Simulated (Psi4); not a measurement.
H₈Ga₂N₂, singlet, at a GFN2-xTB geometry (such geometries of metal compounds can be far from the true shape); R2SCAN/STO-3G in Psi4.

Input for Psi4:
```
memory 2 GB

molecule mol {
0 1
  Ga    1.433257   -0.049141   -0.012427
  Ga   -1.433306    0.049058    0.004694
  N     0.048927    1.428563   -0.001842
  H     0.065426    2.051404   -0.811816
  H     0.074824    2.042069    0.815184
  H     2.195824   -0.060525    1.328230
  H     2.146227   -0.088494   -1.379180
  N    -0.048752   -1.428266    0.029461
  H    -0.075434   -2.068357   -0.766675
  H    -0.064204   -2.024080    0.859737
  H    -2.178815    0.089336    1.354358
  H    -2.163554    0.059145   -1.353439
}

set basis sto-3g
set reference rks

energy('r2scan')
print_variables()
```

Q: Predict the main parts of the log of this Psi4 run.

A: 
```
   => Loading Basis Set <=

    Name: STO-3G
    Role: ORBITAL
    Keyword: BASIS

         ---------------------------------------------------------
                                   SCF
               by Justin Turney, Rob Parrish, Andy Simmonett
                          and Daniel G. A. Smith
                              RKS Reference
         ---------------------------------------------------------

  ==> Geometry <==

    Molecular point group: c1
    Full point group: C1

    Geometry (in Angstrom), charge = 0, multiplicity = 1:

       Center              X                  Y                   Z               Mass
    ------------   -----------------  -----------------  -----------------  -----------------
         GA           1.433260625316    -0.049134905167    -0.011854963747    68.925573500000
         GA          -1.433302374684     0.049064094833     0.005266036253    68.925573500000
         N            0.048930625316     1.428569094833    -0.001269963747    14.003074004430
         H            0.065429625316     2.051410094833    -0.811243963747     1.007825032230
         H            0.074827625316     2.042075094833     0.815756036253     1.007825032230
         H            2.195827625316    -0.060518905167     1.328802036253     1.007825032230
         H            2.146230625316    -0.088487905167    -1.378607963747     1.007825032230
         N           -0.048748374684    -1.428259905167     0.030033036253    14.003074004430
         H           -0.075430374684    -2.068350905167    -0.766102963747     1.007825032230
         H           -0.064200374684    -2.024073905167     0.860309036253     1.007825032230
         H           -2.178811374684     0.089342094833     1.354930036253     1.007825032230
         H           -2.163550374684     0.059151094833    -1.352866963747     1.007825032230

  Running in c1 symmetry.

  Rotational constants: A =      0.20023  B =      0.05392  C =      0.04475 [cm^-1]
  Rotational constants: A =   6002.86640  B =   1616.57613  C =   1341.67309 [MHz]
  Nuclear repulsion =  555.992654160215920

  Charge       = 0
  Multiplicity = 1
  Electrons    = 84
  Nalpha       = 42
  Nbeta        = 42

  ==> Algorithm <==

  SCF Algorithm Type is DF.
  DIIS enabled.
  MOM disabled.
  Fractional occupation disabled.
  Guess Type is SAD.
  Energy threshold   = 1.00e-06
  Density threshold  = 1.00e-06
  Integral threshold = 1.00e-12

  ==> Primary Basis <==

  Basis Set: STO-3G
    Blend: STO-3G
    Number of shells: 30
    Number of basis functions: 54
    Number of Cartesian functions: 56
    Spherical Harmonics?: true
    Max angular momentum: 2

  ==> DFT Potential <==

   => LibXC <=

    Version 7.1.2
    S. Lehtola, C. Steigemann, M. J. T. Oliveira, and M. A. L. Marques,  SoftwareX 7, 1–5 (2018) (10.1016/j.softx.2017.11.002)

   => Composite Functional: R2SCAN <=

    r2SCAN Meta-GGA XC Functional  (0.1021/acs.jpclett.0c02405)
    J. W. Furness, A. D. Kaplan, J. Ning, J. P. Perdew, J. Sun  J. Phys. Chem. Lett.  11, 8208–8215, 2020

    Deriv               =              1
    GGA                 =           TRUE
    Meta                =           TRUE

    Exchange Hybrid     =          FALSE
    MP2 Hybrid          =          FALSE

   => Exchange Functionals <=

    1.0000   XC_MGGA_X_R2SCAN

   => Correlation Functionals <=

    1.0000   XC_MGGA_C_R2SCAN

   => LibXC Density Thresholds  <==

    XC_MGGA_C_R2SCAN:  1.00E-15
    XC_MGGA_X_R2SCAN:  1.00E-11

   => Molecular Quadrature <=

    Radial Scheme          =       TREUTLER
    Pruning Scheme         =           NONE
    Nuclear Scheme         =       TREUTLER

    Blocking Scheme        =         OCTREE
    BS radius alpha        =              1
    Pruning alpha          =              1
    Radial Points          =             75
    Spherical Points       =            302
    Total Points           =         254448
    Total Blocks           =           1944
    Max Points             =            256
    Max Functions          =             48
    Weights Tolerance      =       1.00E-15

   => Loading Basis Set <=

    Name: (STO-3G AUX)
    Role: JKFIT
    Keyword: DF_BASIS_SCF

  ==> Integral Setup <==

  SCF_SUBTYPE=INCORE selected. In-core MEM_DF algorithm will be used.
  Using in-core AOs.

  ==> MemDFJK: Density-Fitted J/K Matrices <==

    J tasked:                   Yes
    K tasked:                    No
    wK tasked:                   No
    Algorithm:                 Core
    Schwarz Cutoff:           1E-12
    Mask sparsity (%):       9.3278
    Fitting Condition:        1E-10

   => Auxiliary Basis Set <=

  Basis Set: (STO-3G AUX)
    Blend: DEF2-UNIVERSAL-JKFIT
    Number of shells: 218
    Number of basis functions: 830
    Number of Cartesian functions: 1088
    Spherical Harmonics?: true
    Max angular momentum: 5

  Minimum eigenvalue in the overlap matrix is 2.8892797754E-01.
  Reciprocal condition number of the overlap matrix is 1.1608178880E-01.
    Using symmetric orthogonalization.

  ==> Pre-Iterations <==

  SCF Guess: Superposition of Atomic Densities via on-the-fly atomic UHF (no occupation information).

   -------------------------
    Irrep   Nso     Nmo
   -------------------------
     A         54      54
   -------------------------
    Total      54      54
   -------------------------

  ==> Iterations <==

                           Total Energy        Delta E     RMS |[F,P]|

   @DF-RKS iter SAD: -3913.19620542522489   -3.91320e+03   0.00000e+00
   @DF-RKS iter   1: -3915.98446784307225   -2.78826e+00   2.21423e-02 ADIIS/DIIS
   @DF-RKS iter   2: -3828.91026605896604    8.70742e+01   7.76636e-02 ADIIS/DIIS
   @DF-RKS iter   3: -3917.34248051768282   -8.84322e+01   9.55445e-03 ADIIS/DIIS
   @DF-RKS iter   4: -3917.23980741799051    1.02673e-01   1.21588e-02 ADIIS/DIIS
   @DF-RKS iter   5: -3917.44321387554919   -2.03406e-01   6.67437e-03 ADIIS/DIIS
   @DF-RKS iter   6: -3917.36741104665907    7.58028e-02   7.93929e-03 ADIIS/DIIS
   @DF-RKS iter   7: -3917.50452742121024   -1.37116e-01   3.98227e-03 ADIIS/DIIS
   @DF-RKS iter   8: -3917.53646279227496   -3.19354e-02   2.14785e-03 ADIIS/DIIS
   @DF-RKS iter   9: -3917.54772660868912   -1.12638e-02   4.66506e-04 ADIIS/DIIS
   @DF-RKS iter  10: -3917.54818134712013   -4.54738e-04   1.14201e-04 ADIIS/DIIS
   @DF-RKS iter  11: -3917.54821027273829   -2.89256e-05   2.85210e-05 DIIS
   @DF-RKS iter  12: -3917.54821204791870   -1.77518e-06   6.28592e-06 DIIS
   @DF-RKS iter  13: -3917.54821213580135   -8.78827e-08   8.39218e-07 DIIS
  Energy and wave function converged.

  ==> Post-Iterations <==

   Electrons on quadrature grid:
      Ntotal   =   83.9998800625 ; deviation = -1.199e-04

    Orbital Energies [Eh]
    ---------------------

    Doubly Occupied:

       1A   -368.022766     2A   -368.022761     3A    -44.378084
       4A    -44.377552     5A    -40.149964     6A    -40.149913
       7A    -40.149813     8A    -40.149809     9A    -40.144485
      10A    -40.144455    11A    -14.012795    12A    -14.012502
      13A     -4.958580    14A     -4.958483    15A     -3.264925
      16A     -3.263862    17A     -3.261860    18A     -3.261809
      19A     -3.252903    20A     -3.252058    21A     -0.818762
      22A     -0.806380    23A     -0.448507    24A     -0.445758
      25A     -0.435113    26A     -0.374595    27A     -0.326305
      28A     -0.301170    29A     -0.268277    30A     -0.238494
      31A     -0.237841    32A     -0.218951    33A      0.034125
      34A      0.034438    35A      0.035488    36A      0.037341
      37A      0.040622    38A      0.044667    39A      0.045958
      40A      0.048280    41A      0.052720    42A      0.052928

    Virtual:

      43A      0.124341    44A      0.147146    45A      0.196054
      46A      0.249287    47A      0.291318    48A      0.299521
      49A      0.305445    50A      0.347613    51A      0.364560
      52A      0.386848    53A      0.429675    54A      0.436500

    Final Occupation by Irrep:
              A
    DOCC [    42 ]
    NA   [    42 ]
    NB   [    42 ]

  @DF-RKS Final Energy: -3917.54821213580135

   => Energetics <=

    Nuclear Repulsion Energy =            555.9926541602159205
    One-Electron Energy =               -6586.9621562305765110
    Two-Electron Energy =                2281.0853347988067981
    DFT Exchange-Correlation Energy =    -167.6640448642480123
    Empirical Dispersion Energy =           0.0000000000000000
    VV10 Nonlocal Energy =                  0.0000000000000000
    Total Energy =                      -3917.5482121358013501

Computation Completed

Properties will be evaluated at   0.000000,   0.000000,   0.000000 [a0]

Properties computed using the SCF density matrix

 Multipole Moments:

 ------------------------------------------------------------------------------------
     Multipole            Electronic (a.u.)      Nuclear  (a.u.)        Total (a.u.)
 ------------------------------------------------------------------------------------

 L = 1.  Multiply by 2.5417464519 to convert [e a0] to [Debye]
 Dipole X            :         -0.0003522            0.0005755            0.0002233
 Dipole Y            :         -0.0005621            0.0009750            0.0004129
 Dipole Z            :         -0.0558124            0.0908203            0.0350079
 Magnitude           :                                                    0.0350110

 ------------------------------------------------------------------------------------

  Variable Map:
  ----------------------------------------------------------------------------
  "CURRENT ENERGY"              =>   -3917.548212135801
  "CURRENT REFERENCE ENERGY"    =>   -3917.548212135801
  "DD SOLVATION ENERGY"         =>       0.000000000000
  "DFT FUNCTIONAL TOTAL ENERGY" =>   -3917.548212135801
  "DFT TOTAL ENERGY"            =>   -3917.548212135801
  "DFT VV10 ENERGY"             =>       0.000000000000
  "DFT XC ENERGY"               =>    -167.664044864248
  "GRID ELECTRONS ALPHA"        =>      41.999940031234
  "GRID ELECTRONS BETA"         =>      41.999940031234
  "GRID ELECTRONS TOTAL"        =>      83.999880062468
  "NUCLEAR REPULSION ENERGY"    =>     555.992654160216
  "ONE-ELECTRON ENERGY"         =>   -6586.962156230577
  "PCM POLARIZATION ENERGY"     =>       0.000000000000
  "PE ENERGY"                   =>       0.000000000000
  "SCF ITERATION ENERGY"        =>   -3917.548212135801
  "SCF ITERATIONS"              =>      13.000000000000
  "SCF TOTAL ENERGY"            =>   -3917.548212135801
  "TWO-ELECTRON ENERGY"         =>    2281.085334798807
  "XC GRID RADIAL POINTS"       =>      75.000000000000
  "XC GRID SPHERICAL POINTS"    =>     302.000000000000
  "XC GRID TOTAL POINTS"        =>  254448.000000000000

  Array Variable Map:
  ----------------------------------------------------------------------------
  "CURRENT DIPOLE"              =>       0.000223267922 ... 0.035007885396 1 by 3
  "SCF DIPOLE"                  =>       0.000223267922 ... 0.035007885396 1 by 3
  "SCF TOTAL ENERGIES"          =>   -3913.196205425225 ... -3917.548212135801 1 by 14
```
